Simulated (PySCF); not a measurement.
**Löwdin shares of the frontier orbitals**

Compound: C6H11P.
Geometry (GFN2-xTB, Å), atoms numbered from 1 in this order:
```xyz
18
C6H11P angstrom
C      2.8845    0.9338   -0.3492
C      2.0111    0.1707   -0.6521
C      0.9324   -0.7180   -0.9801
P     -0.6863   -0.3486   -0.0270
C     -2.2001   -1.1205   -0.0840
C     -0.9020    1.4149   -0.4301
C     -0.0657   -0.3856    1.6857
H      3.6599    1.5929   -0.0955
H      1.2045   -1.7541   -0.7488
H      0.6918   -0.6543   -2.0474
H     -2.1386   -2.1555    0.2441
H     -2.6618   -1.0406   -1.0654
H     -1.6867    1.8103    0.2118
H     -1.2159    1.5075   -1.4688
H      0.0295    1.9583   -0.2814
H      0.1506   -1.4161    1.9646
H      0.8377    0.2147    1.7796
H     -0.8536   -0.0036    2.3321
```

Computed, not measured: PySCF, TDDFT CAM-B3LYP/def2-SVPD, vertical, gas phase, core orbitals frozen in the response.

Kohn–Sham orbitals with the atoms that hold most of them (Löwdin shares over 4%, at most four atoms; ? is withheld):

| orbital | ε (eV) | atoms |
| --- | --- | --- |
| LUMO+2 | 1.70 | C2 16%, C1 14%, H8 8%, C3 7% |
| LUMO+1 | 1.38 | C2 20%, C1 20%, C3 15%, H8 9% |
| LUMO | 1.06 | ? |
| HOMO | ? | ? |
| HOMO-1 | -9.50 | C1 35%, C2 33%, C3 9%, P4 7% |
| HOMO-2 | -9.52 | C1 41%, C2 39%, C3 8%, H8 4% |
| HOMO-3 | -10.98 | C6 22%, C5 19%, P4 17%, H11 11% |

(1) Which atoms hold the LUMO, and with what shares?

(2) Give the leading atoms of the HOMO.

(3) What is the HOMO energy, and the HOMO–LUMO gap?

## Answers

(1) C1 (bonded to C and H) 14%; C6 (bonded to P and 3 H) 9%; C7 (bonded to P and 3 H) 9%; C2 (bonded to 2 C) 9%.

(2) C5 (bonded to P and 2 H) 52%; P4 (bonded to 4 C) 17%; H12 (bonded to C) 7%; H11 (bonded to C) 7%. By element: carbon 52% or more, phosphorus 17%, hydrogen 14% or more.

(3) ε(HOMO) = -6.56 eV; the gap is 7.63 eV (0.2803 hartree).

Problem. How does S1 compare with the orbital gap of 7.63 eV?

Solution. S1 is at 4.98 eV (f = 0.106), 2.65 eV below the gap, made of HOMO→LUMO (79%), HOMO→LUMO+3 (13%). 

Problem. Give energy, strength and leading configuration of S1 and S2, and follow the Löwdin shares of the leading atoms from the occupied to the empty orbital.

Solution. 
- S1 (4.98 eV, f 0.106), HOMO→LUMO (79%): C5 52% → at most 9%, P4 17% → at most 9%, C1 at most 8% → 14%, C6 at most 8% → 9%
- S2 (5.38 eV, f 0.232), HOMO→LUMO+1 (93%): C5 52% → at most 9%, P4 17% → at most 9%, C2 at most 8% → 20%, C1 at most 8% → 20%

Löwdin shares depend on the basis, the more so with diffuse functions.

One conformer stands for the species.

The TDDFT CAM-B3LYP/def2-SVPD run behind this (18 atoms in its input) took 2 min of wall time on one thread (processor not recorded).
